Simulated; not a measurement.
Re+, 74 electrons, occupied as [Xe] 4f14 5d4.75 6s1 6p0.25 (fractional occupations, a model configuration).

Method: Dirac Kohn-Sham, exchange-only LDA, spin-unpolarised, spherical densities, point nucleus; open shells fill j = l - 1/2 first; computed with a radial shooting solver on a logarithmic mesh with Libxc functionals.

Energy parts (eV):
part                   energy
total              -454432.16
kinetic             514081.90
electron-nucleus  -1137001.93
Hartree             177063.00
exchange             -8575.12

Orbitals (lengths in bohr, moments of r in powers of bohr):
| orbital | occ. | eigenvalue (eV) | <r> |
|---|---|---|---|
| 1s1/2 | 2 | -71508.95 | 0.01804 |
| 2s1/2 | 2 | -12395.86 | 0.07562 |
| 2p1/2 | 2 | -11863.97 | 0.06248 |
| 2p3/2 | 4 | -10425.75 | 0.07056 |
| 3s1/2 | 2 | -2874.191 | 0.1971 |
| 3p1/2 | 2 | -2636.489 | 0.1871 |
| 3p3/2 | 4 | -2324.256 | 0.2020 |
| 3d3/2 | 4 | -1924.045 | 0.1766 |
| 3d5/2 | 6 | -1856.224 | 0.1811 |
| 4s1/2 | 2 | -604.3472 | 0.4407 |
| 4p1/2 | 2 | -505.2537 | 0.4451 |
| 4p3/2 | 4 | -432.1713 | 0.4789 |
| 4d3/2 | 4 | -269.2823 | 0.4937 |
| 4d5/2 | 6 | -255.7825 | 0.5052 |
| 4f5/2 | 6 | -50.5471 | 0.5767 |
| 4f7/2 | 8 | -48.0351 | 0.5856 |
| 5s1/2 | 2 | -92.1809 | 1.037 |
| 5p1/2 | 2 | -62.1431 | 1.137 |
| 5p3/2 | 4 | -51.0749 | 1.241 |
| 5d3/2 | 4 | -12.9388 | 1.820 |
| 5d5/2 | 0.75 | -12.0101 | 1.891 |
| 5f5/2 | 0 | -0.9263 | 15.21 |
| 5f7/2 | 0 | -0.9262 | 15.21 |
| 6s1/2 | 1 | -12.2388 | 2.871 |
| 6p1/2 | 0.25 | -7.1789 | 3.610 |
| 6p3/2 | 0 | -6.3172 | 3.943 |
| 6d3/2 | 0 | -2.0609 | 7.697 |
| 6d5/2 | 0 | -2.0153 | 7.885 |
| 7s1/2 | 0 | -3.1001 | 7.335 |
| 7p1/2 | 0 | -2.0701 | 9.565 |
| 7p3/2 | 0 | -1.9266 | 10.25 |

The highest occupied level is 6p1/2 at -7.179 eV. Summed over all electrons, <r^2> = 55.86 bohr^2, which gives a Langevin (diamagnetic) susceptibility term of -44.2 x 10^-6 cm^3/mol. The density falls to 0.001 e/bohr^3 at r = 4.35 bohr.

Timing: the run behind this took 0.3 s of wall time on one thread (processor not recorded).
